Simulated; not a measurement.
Saddle point of C3H10Si, closed shell (C₃H₁₀Si (C[SiH](C)C) → C₂H₆Si (C[Si]C) + CH₄; bonds formed: C2–H3; bonds broken: Si1–C2, Si1–H3), PBE0-D4/def2-TZVP structure:

| atom | x (Å) | y (Å) | z (Å) |
| --- | --- | --- | --- |
| Si1 | -0.6224 | -0.2198 | 0.0720 |
| C2 | 0.8458 | -1.6252 | -0.3806 |
| H3 | 0.9472 | -0.1208 | -0.1753 |
| C4 | -0.2743 | 0.6008 | 1.7630 |
| C5 | -0.7926 | 1.0570 | -1.3405 |
| H6 | 0.4354 | -2.0556 | -1.2919 |
| H7 | 1.9191 | -1.4693 | -0.5331 |
| H8 | 0.7212 | -2.3179 | 0.4494 |
| H9 | -1.2186 | 0.7630 | 2.2876 |
| H10 | 0.2481 | 1.5566 | 1.6934 |
| H11 | 0.3228 | -0.0739 | 2.3826 |
| H12 | -0.4459 | 0.6151 | -2.2786 |
| H13 | -1.8471 | 1.3079 | -1.4772 |
| H14 | -0.2387 | 1.9820 | -1.1708 |

Energies are electronic, without zero-point energy. Barriers and step energies count from the start structure reached by relaxing down the imaginary mode; all methods use the PBE0-D4 structures, on which another method's saddle can fall below an end. Basis: def2-TZVPP, with def2-QZVPP for the basis limit; cores frozen in the correlated methods. B3LYP uses VWN-RPA correlation. Extrapolation: Hartree–Fock as exp(−7.88 √X), correlation as X^−2.97.

| method | barrier (kJ/mol) | step energy (kJ/mol) |
| --- | --- | --- |
| SPW92 | 335.7 | 231.8 |
| PBE-D4 | 343.7 | 212.5 |
| BLYP-D4 | ? | 197.0 |
| r2SCAN-D4 | 373.1 | 232.2 |
| B97M-V | ? | 216.5 |
| PBE0-D4 | 375.1 | 226.5 |
| B3LYP-D4 | 382.4 | 210.6 |
| r2SCAN0-D4 | 392.8 | 237.3 |
| BHLYP-D4 | 420.2 | 224.0 |
| CAM-B3LYP-D4 | 401.9 | 221.5 |
| wB97X-V | 403.8 | 229.9 |
| wB97M-V | 390.1 | 215.5 |
| B2PLYP | 390.9 | 217.8 |
| PBE-QIDH | 399.4 | 237.7 |
| RPA on PBE | ? | 205.0 |
| HF | 476.1 | 220.9 |
| MP2 | 398.1 | 231.1 |
| CCSD | 407.1 | 216.3 |
| CCSD(T) | 390.8 | 215.9 |

(1) Fill in the withheld barriers. (An estimate is asked for; the value comes from the calculation.)

No T1 diagnostic of these runs exceeds 0.016. The restricted Hartree–Fock reference is unstable towards an unrestricted one at one or more of these structures. The end structure is not quite a true minimum (one mode of 68i cm⁻¹).

## Answers

(1) Computed: BLYP-D4 357.1; RPA on PBE 378.3; B97M-V 379.6 kJ/mol. Each is the energy of the saddle less that of the start structure, by the same method.

For comparison, the barrier by CCSD(T) at an estimated basis limit (MP2 extrapolated from triple and quadruple zeta, plus CCSD(T) − MP2 in triple zeta) is 391.2 kJ/mol.

Losses and insertions of silylenes and their heavier kin drive the gas-phase chemistry of silicon and germanium vapour deposition.

For scale, one of the runs: CCSD(T)/def2-TZVPP, 275 basis functions, launched by `dft run in.yaml --threads 4 --pin off --events-out ev --progress --plain --max-ram 9574MiB`. Time: 2.8 min of wall clock on 4 CPU threads of an Arm Neoverse V1; the host was shared. Peak host memory: 7.4 GiB.
